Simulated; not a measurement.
Reactions of `[OH][GeH]([SH])[SeH]`.

Computed with an electronic-structure code on PBE0-D4/def2-TZVP structures; ΔE is electronic, products minus reactants. CBS: MP2 limit from def2 TZ/QZ plus the TZ coupled-cluster correction, frozen cores. For Ge, Se outer-core shells are correlated without core-valence functions, which leaves a few kJ/mol of doubt a bond. Scalar relativity is left out up to krypton. One conformer a species, not always the lowest. Close contacts that the SMILES don't draw, and that count in the energies: Se···B 2.35 Å in `CBC[SeH]`.

**Question.** Order these by ΔE at CCSD(T)/CBS, lowest first. (An estimate is asked.)
A. `[OH][GeH]([SH])[SeH]` + `[AlH2][NH][SiH3]` → `[SiH3][NH][AlH][SeH]` + `[OH][GeH2][SH]`
B. `[OH][GeH]([SH])[SeH]` + `CBCCF` → `[OH][GeH]([SH])[CH2]F` + `CBC[SeH]`
C. `[OH][GeH]([SH])[SeH]` + `[NH]1[AlH][SiH2]1` → `[SeH][SiH]1[NH][AlH]1` + `[OH][GeH2][SH]`

**Answer.** A (-0.64 eV), C (-0.14 eV), B (+0.84 eV).

Largest T1 diagnostic: 0.015, for `[NH]1[AlH][SiH2]1`.

Wall times of runs on species here: PBE0-D4/def2-TZVP vibrational analysis (6 runs), 59 s to 2.9 min each. They ran on 2 to 4 threads of Arm Neoverse V1 or Arm Neoverse V2 (where recorded). Some shared hosts; development build.
